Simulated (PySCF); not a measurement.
Al(H)2(Me)(AsH3) (CH₈AlAs), SMILES [AsH3].[CH3][AlH2] (of its parts, which are bonded in the computed structure), neutral, multiplicity 1.

Geometry optimised at PBE0-D3(BJ)/def2-SVP.

The numbers are results of TDA-PBE/def2-SVPD (PySCF 2.14.0), not measurements.

Vertical excitations. Isolated molecule, no solvent. State labels are in the subgroup Cs.

**Question.** Give excitation energies, oscillator strengths and character. (Estimate from the structure and the level; the computed values follow.)

**Answer.** 
```json
[
 {"state": "S1", "symmetry": "A'", "energy (eV)": "5.20", "λ (nm)": "239", "f": "0.006", "main pairs": "HOMO→LUMO 73 %, HOMO→LUMO+1 22 %"},
 {"state": "S2", "symmetry": "A\"", "energy (eV)": "5.27", "λ (nm)": "235", "f": "0.000", "main pairs": "HOMO−1→LUMO 49 %, HOMO→LUMO+2 48 %"},
 {"state": "S3", "symmetry": "A'", "energy (eV)": "5.31", "λ (nm)": "233", "f": "0.027", "main pairs": "HOMO→LUMO+1 76 %, HOMO→LUMO 18 %"},
 {"state": "S4", "symmetry": "A\"", "energy (eV)": "5.31", "λ (nm)": "233", "f": "0.003", "main pairs": "HOMO−1→LUMO+1 69 %, HOMO→LUMO+2 23 %"},
 {"state": "S5", "symmetry": "A\"", "energy (eV)": "5.36", "λ (nm)": "231", "f": "0.001", "main pairs": "HOMO−1→LUMO 43 %, HOMO→LUMO+2 28 %, HOMO−1→LUMO+1 28 %"},
 {"state": "S6", "symmetry": "A'", "energy (eV)": "5.61", "λ (nm)": "221", "f": "0.057", "main pairs": "HOMO−1→LUMO+2 84 %"},
 {"state": "S7", "symmetry": "A'", "energy (eV)": "6.21", "λ (nm)": "200", "f": "0.014", "main pairs": "HOMO→LUMO+3 95 %"},
 {"state": "S8", "symmetry": "A\"", "energy (eV)": "6.31", "λ (nm)": "197", "f": "0.022", "main pairs": "HOMO−1→LUMO+3 98 %"},
 {"state": "S9", "symmetry": "A'", "energy (eV)": "6.56", "λ (nm)": "189", "f": "0.156", "main pairs": "HOMO−2→LUMO+1 89 %"},
 {"state": "S10", "symmetry": "A'", "energy (eV)": "6.63", "λ (nm)": "187", "f": "0.198", "main pairs": "HOMO−2→LUMO 83 %"},
 {"state": "T1", "symmetry": "A'", "energy (eV)": "5.03", "λ (nm)": "246", "f": "0", "main pairs": "HOMO→LUMO 94 %"},
 {"state": "T2", "symmetry": "A\"", "energy (eV)": "5.08", "λ (nm)": "244", "f": "0", "main pairs": "HOMO−1→LUMO 83 %"},
 {"state": "T3", "symmetry": "A'", "energy (eV)": "5.13", "λ (nm)": "242", "f": "0", "main pairs": "HOMO→LUMO+1 98 %"},
 {"state": "T4", "symmetry": "A'", "energy (eV)": "5.24", "λ (nm)": "237", "f": "0", "main pairs": "HOMO−1→LUMO+2 93 %"}
]
```
Triplets are in the Tamm–Dancoff approximation.
